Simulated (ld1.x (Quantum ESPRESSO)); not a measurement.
# Pseudopotential generation for U: TM semilocal, PBEsol, scalar-relativistic.

U, norm-conserving Troullier–Martins (semilocal form), made with ld1.x (Quantum ESPRESSO) 7.5 (PBEsol, scalar-relativistic). Core [Xe] 4f14 5d10, reference 5f3 6s2 6p6 6d1 7s2 7p0. Waves: 6s (bound): rc 1.40 bohr; 6d (bound): rc 3.30 bohr; 5f (bound): rc 1.90 bohr; 6p (bound): rc 2.15 bohr. Local part: the p channel. Core correction: Bessel-smoothed model core inside 1.40 bohr.

Occupied shells without a wave of their own: 7s. They enter only through the test configuration that unscreens the potential, and ld1.x also counts them in the model core charge.

- Cutoffs needed: 80 Ry and 100 Ry (the cutoffs (Ry, on a coarse ladder) from which the occupation-weighted sum of valence levels, in a spherical-Bessel basis at the reference potential, stays within 10 and 1 mRy of its value at 400 Ry)
- Ghost test: no extra level below or beside the all-electron valence levels (s, d, f, p tested); the semilocal form is local in each channel, so this says nothing of the separable form that plane-wave codes build from it (spherical-Bessel basis up to 400 Ry, 20 bohr box)
- Configuration tests: 2 of 7 tests not solved or not reliable; not counted: 5f3 6s2 6p6 6d1 7s1 7p0 (solver errors, printed error -135 eV); 5f3 6s2 6p6 6d1.5 7s1.5 7p0 (solver errors, printed error -943 eV)

ld1.x takes every shell without a wave as core, so the model core holds the 7s electrons as well and exchange and correlation see them twice. This cancels in the reference configuration, but the file is broken for other ones, and its errors say nothing about a proper core correction.

Run time: the calculation behind this needed 9.8 s (wall time) on one thread (processor not recorded).
